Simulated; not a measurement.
Consider the formal exchange of groups at a C–C bond: `C[CH2][GeH2][Cl]` + `C[S][SbH2]` → `C[S][SbH][CH3]` + `[CH3][GeH2][Cl]`.

Calculated with an electronic-structure code (gas phase, PBE0-D4/def2-TZVP geometries, no zero-point term in ΔE). CCSD(T)/CBS is the MP2 limit (def2-TZVPP, def2-QZVPP) plus CCSD(T) − MP2 in def2-TZVPP, frozen cores. Functionals use def2-TZVPP. B3LYP here is the variant with VWN-RPA as its local correlation; programs differ in this. Elements past krypton have def2 core potentials. For Ge, Sb outer-core shells are correlated without core-valence functions, which leaves a few kJ/mol of doubt a bond. Scalar relativity is left out up to krypton. Each species was taken in one conformer, which may not be the lowest.

(1) Is it downhill or uphill in electronic energy at CCSD(T)/CBS, and by how much? (Estimate.)

(2) What do these levels give: ωB97M-V, PBE0, B3LYP, MP2/def2-TZVPP, MP2/def2-QZVPP, CCSD/CBS(def2)? (Best estimate.)

Largest T1 diagnostic among the species: 0.013.

Answers

(1) Computed: Downhill: ΔE = -36.9 kJ/mol.

(2) The calculation gave: ωB97M-V -32.1, PBE0 -31.2, B3LYP -33.1, MP2/def2-TZVPP -39.1, MP2/def2-QZVPP -41.3, CCSD/CBS(def2) -35.4 kJ/mol.

In def2-TZVPP, CCSD(T) changes the Hartree–Fock value by −4.5 kJ/mol (the triples alone add −1.4 kJ/mol) and MP2 changes it by −10.1 kJ/mol.

Wall times of runs on species here (8 to 11 atoms): PBE0-D4/def2-TZVPP single point (4 runs), 2.7 to 6 s each; PBE0-D4/def2-TZVP vibrational analysis (3 runs), 1.7 to 2.3 min each. They ran on 2 to 4 threads of AMD EPYC 7B13 or Arm Neoverse V1 (where recorded). Some hosts were shared with other jobs. The program was a development build.
